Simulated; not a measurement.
All-electron atom: Am16+ in [Xe] 4f14 5d10 6s1 (the NIST ground configuration). Calculated with a radial shooting solver on a logarithmic mesh with Libxc functionals: scalar-relativistic Kohn-Sham, PBE, spin-polarised, spherical densities, finite nucleus; open shells are filled with parallel spins first (spin-orbit coupling, left out, can overturn this in heavy ions); Fermi nuclear charge, rms radius 5.9048 fm.

Unscreened Slater integrals over Kohn-Sham orbitals (cm^-1). They are taken over the spin-up orbitals.

integral,value
"F0(6s,6s)",168580
"F0(6s,5d)",193630
"G2(6s,5d)",34209
"F0(6s,5p)",198790
"G1(6s,5p)",20591
"F0(6s,5s)",202980
"G0(6s,5s)",12847
"F0(5d,5d)",252990
"F2(5d,5d)",135040
"F4(5d,5d)",92842
"F0(5d,5p)",267220
"F2(5d,5p)",141240
"G1(5d,5p)",177000
"G3(5d,5p)",112390
"F0(5d,5s)",278390
"G2(5d,5s)",125510
"F0(5p,5p)",285090
"F2(5p,5p)",154130
"F0(5p,5s)",299680
"G1(5p,5s)",198290
"F0(5s,5s)",317960

Cost: the run behind this needed 0.3 s (wall time) on one thread (processor not recorded).
